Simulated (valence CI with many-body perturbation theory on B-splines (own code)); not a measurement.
## At LXXXI: electric-dipole lines

Calculated by configuration interaction combined with many-body perturbation theory (CI+MBPT): three valence electrons over a frozen Dirac-Fock core [He], a basis of 11 s, 11 p, 10 d, 8 f, 5 g, 2 h functions for each j, with the one-electron correlation potential Σ1, the two-electron term Σ2, the three-electron term Σ3, Breit, model QED; selected CI, second order for the rest, scaled by the run's own slope (own B-spline code, finite nucleus).

The last digits are not significant, and no measured levels were compared; by estimate large intervals hold to a few tenths of a per cent, small ones and those within an open d or f shell to about a per cent.

Lines 151 to 200 of 576 in falling wavelength, among levels below 22818 eV, chosen from the strongest by gf and those to the six lowest levels. Wavelengths and rates use the calculated energies. Electric multipoles are in the length gauge with retardation, E1 and E2 with the static RPA response of the core. Weak lines are less certain than strong ones. Lines between different terms over intervals too small for the method are left out, as are lines whose strength nearly cancels. The highest levels of a list are the least certain.

Levels are named by their leading jj configuration (3d3/2^4 stands for four electrons in 3d with j = 3/2), which in mixed levels can hold well under half, so a name can repeat and another be missing. Letters in brackets count levels of one name in rising energy.

```tsv
λ vac (Å)	Upper	Lower	A (s⁻¹)	S (a.u.) with core polarisation	S without
6.151	(2s 2p1/2 5g7/2) J=9/2	(2s 2p1/2 4f7/2) J=9/2	6.12e+12	7.03e-03	7.03e-03
6.117	(2s 2p1/2 5g9/2) J=7/2	(2s 2p1/2 4f7/2) J=5/2	1.71e+14	1.55e-01	1.55e-01
6.116	(2s 2p1/2 5g9/2) J=9/2 [b]	(2s 2p1/2 4f7/2) J=7/2 [b]	1.73e+14	1.96e-01	1.96e-01
6.116	(2s 2p1/2 5g9/2) J=7/2	(2s 2p1/2 4f7/2) J=7/2 [b]	1.14e+13	1.03e-02	1.03e-02
6.115	(2s 2p1/2 5g9/2) J=9/2 [a]	(2s 2p1/2 4f7/2) J=7/2 [a]	1.80e+14	2.03e-01	2.03e-01
6.114	(2s^2 5g9/2) J=9/2	(2s^2 4f7/2) J=7/2	1.82e+14	2.05e-01	2.05e-01
6.112	(2s 2p1/2 5g9/2) J=11/2	(2s 2p1/2 4f7/2) J=9/2	1.82e+14	2.46e-01	2.46e-01
6.112	(2s 2p1/2 5g9/2) J=9/2 [b]	(2s 2p1/2 4f7/2) J=9/2	9.13e+12	1.03e-02	1.03e-02
6.065	(2s 2p1/2 5f5/2) J=5/2 [b]	(2s 2p1/2 4d5/2) J=5/2 [b]	5.31e+12	3.51e-03	3.51e-03
6.061	(2s 2p1/2 5f5/2) J=5/2 [a]	(2s 2p1/2 4d5/2) J=5/2 [a]	7.41e+12	4.88e-03	4.88e-03
6.055	(2s 2p1/2 5f5/2) J=7/2	(2s 2p1/2 4d5/2) J=7/2	7.13e+12	6.25e-03	6.25e-03
6.051	(2s^2 5f5/2) J=5/2	(2s^2 4d5/2) J=5/2	7.47e+12	4.90e-03	4.90e-03
6.030	(2s 2p1/2 5g7/2) J=5/2	(2s 2p1/2 4f5/2) J=3/2	1.60e+14	1.04e-01	1.04e-01
6.028	(2s 2p1/2 5g7/2) J=7/2 [b]	(2s 2p1/2 4f5/2) J=5/2 [b]	1.64e+14	1.42e-01	1.42e-01
6.028	(2s 2p1/2 5g7/2) J=5/2	(2s 2p1/2 4f5/2) J=5/2 [b]	2.00e+13	1.30e-02	1.30e-02
6.027	(2s 2p1/2 5g7/2) J=7/2 [a]	(2s 2p1/2 4f5/2) J=5/2 [a]	1.79e+14	1.55e-01	1.55e-01
6.027	(2s^2 5g7/2) J=7/2	(2s^2 4f5/2) J=5/2	1.79e+14	1.55e-01	1.55e-01
6.025	(2s 2p1/2 5g7/2) J=9/2	(2s 2p1/2 4f5/2) J=7/2	1.76e+14	1.90e-01	1.90e-01
6.025	(2s 2p1/2 5g7/2) J=7/2 [b]	(2s 2p1/2 4f5/2) J=7/2	1.48e+13	1.28e-02	1.28e-02
6.005	(2s 2p1/2 5f7/2) J=5/2	(2s 2p1/2 4d5/2) J=3/2	9.87e+13	6.33e-02	6.33e-02
6.001	(2s 2p1/2 5f7/2) J=7/2 [b]	(2s 2p1/2 4d5/2) J=5/2 [b]	1.01e+14	8.65e-02	8.65e-02
6.000	(2s 2p1/2 5f7/2) J=5/2	(2s 2p1/2 4d5/2) J=5/2 [b]	1.18e+13	7.58e-03	7.58e-03
5.997	(2s 2p1/2 5f7/2) J=7/2 [a]	(2s 2p1/2 4d5/2) J=5/2 [a]	1.10e+14	9.34e-02	9.34e-02
5.992	(2s 2p1/2 5f7/2) J=9/2	(2s 2p1/2 4d5/2) J=7/2	1.11e+14	1.18e-01	1.18e-01
5.990	(2s 2p1/2 5f7/2) J=7/2 [b]	(2s 2p1/2 4d5/2) J=7/2	8.93e+12	7.57e-03	7.57e-03
5.988	(2s^2 5f7/2) J=7/2	(2s^2 4d5/2) J=5/2	1.11e+14	9.38e-02	9.38e-02
5.883	(2s 2p1/2 5d3/2) J=5/2	(2s 2p1/2 4p3/2) J=5/2	9.92e+12	5.98e-03	5.98e-03
5.881	(2s 2p1/2 5d3/2) J=3/2 [a]	(2s 2p1/2 4p3/2) J=3/2 [a]	1.11e+13	4.46e-03	4.46e-03
5.872	(2s^2 5d3/2) J=3/2	(2s^2 4p3/2) J=3/2	1.11e+13	4.44e-03	4.44e-03
5.826	(2s 2p1/2 5f5/2) J=3/2	(2s 2p1/2 4d3/2) J=1/2	6.45e+13	2.52e-02	2.52e-02
5.808	(2s 2p1/2 5f5/2) J=5/2 [b]	(2s 2p1/2 4d3/2) J=3/2 [b]	8.56e+13	4.97e-02	4.97e-02
5.807	(2s 2p1/2 5f5/2) J=3/2	(2s 2p1/2 4d3/2) J=3/2 [b]	2.56e+13	9.90e-03	9.90e-03
5.798	(2s^2 5f5/2) J=5/2	(2s^2 4d3/2) J=3/2	1.04e+14	6.02e-02	6.02e-02
5.798	(2s 2p1/2 5f5/2) J=5/2 [a]	(2s 2p1/2 4d3/2) J=3/2 [a]	1.03e+14	5.92e-02	5.92e-02
5.792	(2s 2p1/2 5f5/2) J=7/2	(2s 2p1/2 4d3/2) J=5/2	1.03e+14	7.93e-02	7.93e-02
5.791	(2s 2p1/2 5f5/2) J=5/2 [b]	(2s 2p1/2 4d3/2) J=5/2	1.75e+13	1.00e-02	1.00e-02
5.770	(2s 2p1/2 5d5/2) J=3/2	(2s 2p1/2 4p3/2) J=1/2	3.73e+13	1.41e-02	1.41e-02
5.754	(2s 2p1/2 5f5/2) J=3/2	(2p1/2^2 4p1/2) J=1/2	1.42e+13	5.34e-03	5.34e-03
5.752	(2s 2p1/2 5d5/2) J=7/2	(2s 2p1/2 4p3/2) J=5/2	6.10e+13	4.58e-02	4.58e-02
5.751	(2s 2p1/2 5d5/2) J=5/2 [b]	(2s 2p1/2 4p3/2) J=3/2 [b]	5.17e+13	2.91e-02	2.91e-02
5.750	(2s 2p1/2 5d5/2) J=5/2 [a]	(2s 2p1/2 4p3/2) J=3/2 [a]	6.00e+13	3.38e-02	3.38e-02
5.750	(2s 2p1/2 5d5/2) J=3/2	(2s 2p1/2 4p3/2) J=3/2 [b]	1.40e+13	5.27e-03	5.27e-03
5.748	(2s 2p1/2 5d5/2) J=5/2 [b]	(2s 2p1/2 4p3/2) J=5/2	9.08e+12	5.11e-03	5.11e-03
5.746	(2s^2 5d5/2) J=5/2	(2s^2 4p3/2) J=3/2	6.07e+13	3.41e-02	3.41e-02
5.393	(2s 2p1/2 5p1/2) J=3/2	(2s 2p1/2 4s) J=1/2 [b]	1.67e+13	5.17e-03	5.16e-03
5.371	(2s 2p1/2 5p1/2) J=1/2 [a]	(2s 2p1/2 4s) J=1/2 [a]	3.74e+13	5.73e-03	5.73e-03
5.367	(2s 2p1/2 5p1/2) J=3/2	(2s 2p1/2 4s) J=3/2	2.12e+13	6.48e-03	6.48e-03
5.361	(2s^2 5p1/2) J=1/2	(2s^2 4s) J=1/2	3.84e+13	5.84e-03	5.84e-03
5.353	(2s 2p1/2 5p1/2) J=1/2 [b]	(2s 2p1/2 4s) J=3/2	3.30e+13	4.99e-03	4.99e-03
5.073	(2s 2p1/2 5d3/2) J=3/2 [b]	(2s 2p1/2 4p1/2) J=1/2 [b]	2.29e+13	5.90e-03	5.90e-03
```

The run behind this took 77 s on one thread of Arm Neoverse V2. The host was shared with other jobs.
